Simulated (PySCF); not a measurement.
C$_{3}$H$_{12}$GaN, charge +1, doublet, geometry from GFN2-xTB (such geometries of metal compounds can be far from the true shape) (a state made from the parent by changing its charge; the spin is typed, not shown lowest); M062X/STO-3G (PySCF).

The PySCF input:
```python
from pyscf import gto, scf, dft

mol = gto.Mole()
mol.atom = '''
    Ga   -0.127611    0.067919    0.105565
    C     0.098464    2.117438   -0.157727
    H     1.106638    2.402004    0.145501
    H    -0.634998    2.628543    0.466040
    H    -0.074192    2.358432   -1.207216
    C     0.470570   -0.728865    1.936913
    H     1.451088   -0.324147    2.188517
    H     0.505173   -1.815054    1.849983
    H    -0.260124   -0.436259    2.690658
    C    -1.806633   -0.825940   -0.747163
    H    -2.683705   -0.514177   -0.180395
    H    -1.690835   -1.908639   -0.693017
    H    -1.890896   -0.491964   -1.781543
    N     1.471704   -0.698249   -1.224705
    H     1.510995   -1.719468   -1.236399
    H     2.398051   -0.373254   -0.940286
    H     1.342403   -0.399556   -2.193576
'''
mol.basis = 'sto-3g'
mol.charge = 1
mol.spin = 1
mol.verbose = 4
mol.build()

mf = dft.UKS(mol)
mf.xc = 'm062x'
mf.kernel()
```

Problem. Write the output that PySCF gives for this input, abridged.

Solution. 
```
PySCF version 2.14.0

[INPUT] verbose = 4
[INPUT] num. atoms = 17
[INPUT] num. electrons = 67
[INPUT] charge = 1
[INPUT] spin (= nelec alpha-beta = 2S) = 1
[INPUT] symmetry False subgroup None
[INPUT] Mole.unit = angstrom
[INPUT] Symbol           X                Y                Z      unit          X                Y                Z       unit  Magmom
[INPUT]  1 Ga    -0.127611000000   0.067919000000   0.105565000000 AA   -0.241149840482   0.128348308654   0.199488938340 Bohr   0.0
[INPUT]  2 C      0.098464000000   2.117438000000  -0.157727000000 AA    0.186069993129   4.001377905747  -0.298060832449 Bohr   0.0
[INPUT]  3 H      1.106638000000   2.402004000000   0.145501000000 AA    2.091242739036   4.539129710110   0.274957040850 Bohr   0.0
[INPUT]  4 H     -0.634998000000   2.628543000000   0.466040000000 AA   -1.199972309647   4.967226376643   0.880687963092 Bohr   0.0
[INPUT]  5 H     -0.074192000000   2.358432000000  -1.207216000000 AA   -0.140202560634   4.456790563410  -2.281307613193 Bohr   0.0
[INPUT]  6 C      0.470570000000  -0.728865000000   1.936913000000 AA    0.889248422437  -1.377355231781   3.660235097110 Bohr   0.0
[INPUT]  7 H      1.451088000000  -0.324147000000   2.188517000000 AA    2.742158902643  -0.612549054099   4.135697748955 Bohr   0.0
[INPUT]  8 H      0.505173000000  -1.815054000000   1.849983000000 AA    0.954638615525  -3.429954961296   3.495961205101 Bohr   0.0
[INPUT]  9 H     -0.260124000000  -0.436259000000   2.690658000000 AA   -0.491563118426  -0.824410029377   5.084606714870 Bohr   0.0
[INPUT] 10 C     -1.806633000000  -0.825940000000  -0.747163000000 AA   -3.414041577601  -1.560800395323  -1.411933440408 Bohr   0.0
[INPUT] 11 H     -2.683705000000  -0.514177000000  -0.180395000000 AA   -5.071467449126  -0.971653709550  -0.340897144241 Bohr   0.0
[INPUT] 12 H     -1.690835000000  -1.908639000000  -0.693017000000 AA   -3.195215071829  -3.606804980664  -1.309612329668 Bohr   0.0
[INPUT] 13 H     -1.890896000000  -0.491964000000  -1.781543000000 AA   -3.573275570036  -0.929677223146  -3.366628349136 Bohr   0.0
[INPUT] 14 N      1.471704000000  -0.698249000000  -1.224705000000 AA    2.781117496427  -1.319499376751  -2.314357033385 Bohr   0.0
[INPUT] 15 H      1.510995000000  -1.719468000000  -1.236399000000 AA    2.855366725587  -3.249323599954  -2.336455490686 Bohr   0.0
[INPUT] 16 H      2.398051000000  -0.373254000000  -0.940286000000 AA    4.531659622739  -0.705347834898  -1.776883018763 Bohr   0.0
[INPUT] 17 H      1.342403000000  -0.399556000000  -2.193576000000 AA    2.536774018795  -0.755051411427  -4.145257873419 Bohr   0.0

nuclear repulsion = 382.480325076899
number of shells = 32
number of NR pGTOs = 150
number of NR cGTOs = 50
basis = sto-3g
ecp = {}

******** <class 'pyscf.dft.uks.UKS'> ********
method = UKS
initial guess = minao
damping factor = 0
level_shift factor = 0
DIIS = <class 'pyscf.scf.diis.CDIIS'>
diis_start_cycle = 1
diis_space = 8
diis_damp = 0
SCF conv_tol = 1e-09
SCF conv_tol_grad = None
SCF max_cycles = 50
direct_scf = True
direct_scf_tol = 1e-13
number electrons alpha = 34  beta = 33
XC library pyscf.dft.libxc version 7.1.2
    S. Lehtola, C. Steigemann, M. J. T. Oliveira, and M. A. L. Marques,  SoftwareX 7, 1–5 (2018)
XC functionals = m062x
    Y. Zhao and D. G. Truhlar,  Theor. Chem. Acc. 120, 215 (2008)
    Y. Zhao and D. G. Truhlar,  Theor. Chem. Acc. 120, 215 (2008)
radial grids:
    Treutler-Ahlrichs [JCP 102, 346 (1995); DOI:10.1063/1.469408] (M4) radial grids

becke partition: Becke, JCP 88, 2547 (1988); DOI:10.1063/1.454033
pruning grids: <function nwchem_prune>
grids dens level: 3
symmetrized grids: False
atomic radii adjust function: <function treutler_atomic_radii_adjust>
small_rho_cutoff = 0
Set gradient conv threshold to 3.16228e-05
tot grids = 194856
init E= -2073.92868173442

cycle= 1 E= -2075.85681118055  delta_E= -1.93  |g|= 0.399  |ddm|= 3.13
cycle= 2 E= -2068.71144333285  delta_E= 7.15  |g|= 3.83  |ddm|= 4.67
cycle= 3 E= -2076.00989686936  delta_E= -7.3  |g|= 0.562  |ddm|= 4.19
cycle= 4 E= -2076.18004567217  delta_E= -0.17  |g|= 0.242  |ddm|= 0.566
cycle= 5 E= -2076.21337273682  delta_E= -0.0333  |g|= 0.122  |ddm|= 0.256
cycle= 6 E= -2076.22461028709  delta_E= -0.0112  |g|= 0.0142  |ddm|= 0.209
cycle= 7 E= -2076.2247847145  delta_E= -0.000174  |g|= 0.0036  |ddm|= 0.0327
cycle= 8 E= -2076.2248000648  delta_E= -1.54e-05  |g|= 0.00194  |ddm|= 0.00998
cycle= 9 E= -2076.22480712846  delta_E= -7.06e-06  |g|= 0.00118  |ddm|= 0.00441
cycle= 10 E= -2076.22481353187  delta_E= -6.4e-06  |g|= 0.00111  |ddm|= 0.00418
cycle= 11 E= -2076.2248238722  delta_E= -1.03e-05  |g|= 0.00105  |ddm|= 0.00689
cycle= 12 E= -2076.22485798243  delta_E= -3.41e-05  |g|= 0.000863  |ddm|= 0.0262
cycle= 13 E= -2076.22489221579  delta_E= -3.42e-05  |g|= 0.000595  |ddm|= 0.0397
cycle= 14 E= -2076.22489957765  delta_E= -7.36e-06  |g|= 0.00051  |ddm|= 0.0139
cycle= 15 E= -2076.22490211278  delta_E= -2.54e-06  |g|= 0.000487  |ddm|= 0.00428
cycle= 16 E= -2076.22490380068  delta_E= -1.69e-06  |g|= 0.000471  |ddm|= 0.00292
cycle= 17 E= -2076.2249057094  delta_E= -1.91e-06  |g|= 0.000458  |ddm|= 0.00313
cycle= 18 E= -2076.22491504845  delta_E= -9.34e-06  |g|= 0.000406  |ddm|= 0.0164
cycle= 19 E= -2076.22492748403  delta_E= -1.24e-05  |g|= 0.000259  |ddm|= 0.0317
cycle= 20 E= -2076.22493009713  delta_E= -2.61e-06  |g|= 0.000225  |ddm|= 0.0112
cycle= 21 E= -2076.22493087762  delta_E= -7.8e-07  |g|= 0.00021  |ddm|= 0.00415
cycle= 22 E= -2076.22493136037  delta_E= -4.83e-07  |g|= 0.000199  |ddm|= 0.00218
cycle= 23 E= -2076.22493261707  delta_E= -1.26e-06  |g|= 0.000167  |ddm|= 0.00564
cycle= 24 E= -2076.2249338662  delta_E= -1.25e-06  |g|= 0.000122  |ddm|= 0.00937
cycle= 25 E= -2076.22493423552  delta_E= -3.69e-07  |g|= 9.97e-05  |ddm|= 0.00426
cycle= 26 E= -2076.22493438412  delta_E= -1.49e-07  |g|= 8.92e-05  |ddm|= 0.00182
cycle= 27 E= -2076.2249345871  delta_E= -2.03e-07  |g|= 6.65e-05  |ddm|= 0.003
cycle= 28 E= -2076.22493469706  delta_E= -1.1e-07  |g|= 4.92e-05  |ddm|= 0.00321
cycle= 29 E= -2076.22493472656  delta_E= -2.95e-08  |g|= 4.17e-05  |ddm|= 0.00123
cycle= 30 E= -2076.22493474015  delta_E= -1.36e-08  |g|= 3.82e-05  |ddm|= 0.000803
cycle= 31 E= -2076.22493476511  delta_E= -2.5e-08  |g|= 3.33e-05  |ddm|= 0.000561
cycle= 32 E= -2076.22493479971  delta_E= -3.46e-08  |g|= 2.71e-05  |ddm|= 0.00111
cycle= 33 E= -2076.22493481903  delta_E= -1.93e-08  |g|= 2.27e-05  |ddm|= 0.000723
cycle= 34 E= -2076.22493483715  delta_E= -1.81e-08  |g|= 1.7e-05  |ddm|= 0.000982
cycle= 35 E= -2076.22493484398  delta_E= -6.83e-09  |g|= 1.42e-05  |ddm|= 0.000512
cycle= 36 E= -2076.22493484649  delta_E= -2.5e-09  |g|= 1.22e-05  |ddm|= 0.000298
cycle= 37 E= -2076.22493484807  delta_E= -1.58e-09  |g|= 1.15e-05  |ddm|= 0.000205
cycle= 38 E= -2076.2249348494  delta_E= -1.33e-09  |g|= 1.09e-05  |ddm|= 0.000181
cycle= 39 E= -2076.22493485149  delta_E= -2.1e-09  |g|= 9.82e-06  |ddm|= 0.000209
cycle= 40 E= -2076.22493485363  delta_E= -2.14e-09  |g|= 8.57e-06  |ddm|= 0.000295
cycle= 41 E= -2076.22493485543  delta_E= -1.8e-09  |g|= 7.1e-06  |ddm|= 0.000322
cycle= 42 E= -2076.22493485596  delta_E= -5.35e-10  |g|= 6.37e-06  |ddm|= 0.00022
Extra cycle  E= -2076.22493485609  delta_E= -1.29e-10  |g|= 6.1e-06  |ddm|= 1.52e-05
converged SCF energy = -2076.22493485609  <S^2> = 0.7502958  2S+1 = 2.0002958
```
